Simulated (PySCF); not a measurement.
**Isomerisation enthalpies of C6H12O**

**Measured values to compare with.**

From CRC Handbook of Chemistry and Physics, for the gas at 298.15 K: enthalpy of formation of `OC1CCCCC1` -286.2 kJ/mol; enthalpy of formation of `C=COCCCC` (butyl vinyl ether) -182.6 kJ/mol.

The runs below try to reproduce these values; the comparison stands at the end.

Differences of these values give the isomerisation enthalpies. Geometries: PBE0-D3(BJ)/def2-TZVP; runs in PySCF, gas phase, with a dispersion term only where the level names one. Total electronic energies (Eh):

| SMILES | PBE0-D3(BJ)/def2-TZVP | B97-2/pcSseg-2 | KT3/pcSseg-2 | PBE0/pcSseg-2 |
| --- | --- | --- | --- | --- |
| OC1CCCCC1 | -310.85836 | -311.10267 | -316.06558 | -310.84754 |
| C=COCCCC | -310.81275 | -311.06459 | -316.02355 | -310.80353 |

Geometry of `OC1CCCCC1` (Å):
```
atom  x, y, z in Å
O1     2.2695    1.2419    0.5589
C2     0.9476    0.7362    0.5538
C3     0.1651    1.2027   -0.6632
C4    -1.2630    0.6735   -0.6496
C5    -1.2907   -0.8443   -0.5349
C6    -0.5069   -1.3159    0.6818
C7     0.9186   -0.7792    0.6672
H8     2.7349    0.8583   -0.1899
H9     0.4864    1.1646    1.4518
H10    0.6797    0.8411   -1.5647
H11    0.1814    2.2949   -0.7057
H12   -1.7998    1.1081    0.2028
H13   -1.7943    1.0003   -1.5478
H14   -2.3231   -1.2019   -0.4821
H15   -0.8529   -1.2828   -1.4403
H16   -1.0123   -0.9675    1.5910
H17   -0.4971   -2.4082    0.7335
H18    1.4564   -1.1992   -0.1949
H19    1.4648   -1.0858    1.5632
```

Geometry of `C=COCCCC` (Å):
```
atom  x, y, z in Å
C1     3.403    0.004   -0.647
C2     2.867   -0.885    0.186
O3     1.585   -0.991    0.573
C4     0.677   -0.049    0.035
C5    -0.698   -0.341    0.582
C6    -1.740    0.637    0.065
C7    -3.130    0.347    0.604
H8     2.836    0.785   -1.134
H9     4.462   -0.053   -0.853
H10    3.466   -1.657    0.657
H11    0.687   -0.119   -1.060
H12    1.000    0.965    0.307
H13   -0.978   -1.364    0.311
H14   -0.659   -0.305    1.676
H15   -1.447    1.658    0.334
H16   -1.758    0.604   -1.030
H17   -3.863    1.063    0.226
H18   -3.462   -0.654    0.316
H19   -3.147    0.398    1.696
```

Zero-point and thermal terms are left out, so the computed numbers are electronic energies.

**Comparison with experiment**

Relative to `OC1CCCCC1`, the lowest by measurement, in kJ/mol (measured: enthalpies at 298.15 K; computed: electronic energies):

```json
{"SMILES": "OC1CCCCC1", "measured": "0.0", "PBE0-D3(BJ)/def2-TZVP": "0.0", "B97-2/pcSseg-2": "0.0", "KT3/pcSseg-2": "0.0", "PBE0/pcSseg-2": "0.0"}
{"SMILES": "C=COCCCC", "measured": "103.6", "PBE0-D3(BJ)/def2-TZVP": "119.7", "B97-2/pcSseg-2": "100.0", "KT3/pcSseg-2": "110.4", "PBE0/pcSseg-2": "115.5"}
```

Measured values: -286.2 kJ/mol (298.15 K; CRC Handbook of Chemistry and Physics) for the first row; the others come from the same table. Unsigned miss: B97-2/pcSseg-2 3.6, KT3/pcSseg-2 6.8, PBE0/pcSseg-2 11.9, PBE0-D3(BJ)/def2-TZVP 16.1 kJ/mol. One conformer stands for `OC1CCCCC1` and `C=COCCCC`, not necessarily the lowest, while the measurement averages over conformers. Where a level misses, the cause wasn't examined.

Wall time of the runs with 19 atoms in the input: B97-2/pcSseg-2 NMR shielding (2 runs), 2.9 to 3 min each; PBE0/pcSseg-2 NMR shielding (2 runs), 3.2 to 3.6 min each; KT3/pcSseg-2 NMR shielding (2 runs), 3.6 to 4 min each; PBE0-D3(BJ)/def2-TZVP geometry optimisation (2 runs), 13 to 18 min each. They ran on 2 threads of Intel Xeon at 2.5 GHz. This isn't a like-for-like benchmark. The hosts were shared with other jobs, which can slow a run.
